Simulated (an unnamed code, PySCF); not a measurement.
Isomers of CH4BClO, B3LYP-D3(BJ)/def2-TZVP minima; one conformer of each, the lowest of an xTB search, which can miss the lowest at this level.

A: B(Cl)(C)O

B: COBCl

The values were computed with the unnamed code; PySCF for the dispersion terms. Values without a source in brackets are computed.

### Question
Order them by electronic energy (lowest first) at the level r2SCAN-D4/def2-TZVPP.

### Answer
A (0.000 eV), B (1.114 eV)
